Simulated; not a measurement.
Pa2.5+, 88.5 electrons, occupied as [Rn] 5f1 7s1.5 (fractional occupations, a model configuration).

Method: scalar-relativistic Kohn-Sham, LDA (Slater exchange, Perdew-Wang correlation), spin-unpolarised, spherical densities, finite nucleus; Fermi nuclear charge, rms radius 5.6995 fm; computed with a radial shooting solver on a logarithmic mesh with Libxc functionals.

Energy parts (eV):
| part | energy |
|---|---|
| total | -739493.28 |
| kinetic | 864468.41 |
| electron-nucleus | -1865587.71 |
| Hartree | 273819.55 |
| exchange-correlation | -12193.53 |

Orbitals (lengths in bohr, moments of r in powers of bohr):
orbital  occ.  eigenvalue (eV)      <r^2>       <r^4>
1s          2        -112829.8  0.0002705   2.082e-07
2s          2        -21032.74   0.004046  0.00002866
2p          6        -17562.81   0.003593  0.00002575
3s          2        -5308.955    0.02591    0.001012
3p          6        -4342.446    0.02765    0.001196
3d         10        -3485.187    0.02300   0.0009215
4s          2        -1360.536     0.1200     0.02063
4p          6        -1044.396     0.1397     0.02849
4d         10        -720.2491     0.1528     0.03600
4f         14        -374.6694     0.1539     0.04252
5s          2        -319.5546     0.5190      0.3780
5p          6        -222.0331     0.6599      0.6225
5d         10        -118.0115     0.9260       1.295
5f          1         -25.6052      2.402       11.21
6s          2         -68.9525      2.448       8.491
6p          6         -44.5075      3.581       18.60
7s        1.5         -20.3494      12.06       201.8

The highest occupied level is 7s at -20.349 eV. Summed over all electrons, <r^2> = 66.38 bohr^2, which gives a Langevin (diamagnetic) susceptibility term of -52.6 x 10^-6 cm^3/mol.

The calculation behind this took 0.18 s (wall time) on one thread (processor not recorded).
